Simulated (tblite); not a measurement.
Species: C6H6F2N (doublet state).
Numbering: `[CH2:1][C@@H:2]([F:3])/[C:4]([C:5]#[N:6])=[CH:7]/[CH2:8][F:9]` (hydrogens: H10, H11 on C1; H12 on C2; H13 on C7; H14, H15 on C8)
Bond orders are those of one Lewis drawing.

Computed with GFN2-xTB (tblite), gas phase: L-BFGS steps from a force-field or distance-geometry start until the largest atomic force falls under 0.01 eV/Å.

At the end of the run (lengths in Å): C2–C4 1.531, C4–C5 1.411, C4=C7 1.337, C2–H12 1.099, C1–H11 1.072, C7–H13 1.081, C8–F9 1.370, C1–C2–C4 105.5°, C4–C7–C8 124.2°, C4–C5–N6 179.1°, C5–C4–C7 122.5°, C1–C2–C4–C5 79°, C2–C4–C7–C8 178°, C4–C7–C8–F9 -157°, H12–C2–C4–C5 -44°, H12–C2–C1–H10 42°.

Question: These geometries were met on the way; a selection of coordinates is given. Order them by energy above the end point, lowest first.
A. C2–C4 1.519, C4–C5 1.419, C4=C7 1.338, C2–H12 1.113, C1–H11 1.071, C7–H13 1.082, C8–F9 1.376, C1–C2–C4 116.1°, C4–C7–C8 121.5°, C4–C5–N6 177.8°, C5–C4–C7 119.7°, C1–C2–C4–C5 170°, C2–C4–C7–C8 176°, C4–C7–C8–F9 -118°, H12–C2–C4–C5 52°, H12–C2–C1–H10 98°
B. C2–C4 1.478, C4–C5 1.464, C4=C7 1.301, C2–H12 1.133, C1–H11 1.105, C7–H13 1.050, C8–F9 1.398, C1–C2–C4 114.9°, C4–C7–C8 118.3°, C4–C5–N6 179.4°, C5–C4–C7 119.1°, C1–C2–C4–C5 180°, C2–C4–C7–C8 180°, C4–C7–C8–F9 -120°, H12–C2–C4–C5 57°, H12–C2–C1–H10 74°
C. C2–C4 1.527, C4–C5 1.415, C4=C7 1.333, C2–H12 1.113, C1–H11 1.073, C7–H13 1.080, C8–F9 1.375, C1–C2–C4 116.9°, C4–C7–C8 124.9°, C4–C5–N6 175.7°, C5–C4–C7 124.0°, C1–C2–C4–C5 174°, C2–C4–C7–C8 -179°, C4–C7–C8–F9 -126°, H12–C2–C4–C5 50°, H12–C2–C1–H10 76°
D. C2–C4 1.535, C4–C5 1.413, C4=C7 1.334, C2–H12 1.106, C1–H11 1.073, C7–H13 1.082, C8–F9 1.373, C1–C2–C4 114.6°, C4–C7–C8 124.4°, C4–C5–N6 178.5°, C5–C4–C7 122.0°, C1–C2–C4–C5 173°, C2–C4–C7–C8 -179°, C4–C7–C8–F9 -140°, H12–C2–C4–C5 49°, H12–C2–C1–H10 47°
E. C2–C4 1.509, C4–C5 1.411, C4=C7 1.316, C2–H12 1.111, C1–H11 1.064, C7–H13 1.096, C8–F9 1.366, C1–C2–C4 116.1°, C4–C7–C8 119.2°, C4–C5–N6 178.8°, C5–C4–C7 120.1°, C1–C2–C4–C5 176°, C2–C4–C7–C8 180°, C4–C7–C8–F9 -119°, H12–C2–C4–C5 57°, H12–C2–C1–H10 80°

Answer: D (0.111 eV), C (0.181 eV), A (0.294 eV), E (0.506 eV), B (0.863 eV).

| step | E above end (eV) | rms distance from the end, all atoms (Å) | largest force (eV/Å) | rms shift of all bonds from the end (Å) |
| --- | --- | --- | --- | --- |
| 57 | 0.111 | 1.107 | 0.093 | 0.004 |
| 33 | 0.181 | 1.179 | 0.179 | 0.005 |
| 8 | 0.294 | 1.224 | 0.405 | 0.009 |
| 3 | 0.506 | 1.221 | 1.151 | 0.011 |
| 0 | 0.863 | 1.226 | 2.748 | 0.030 |

Rows stand in the order of the answer.

The GFN2-xTB geometry optimisation behind this (15 atoms in its input) took 1.1 s of wall time on one thread of Arm Neoverse V2, with a peak memory of 0.18 GiB. The host was shared with other jobs, which can slow a run.
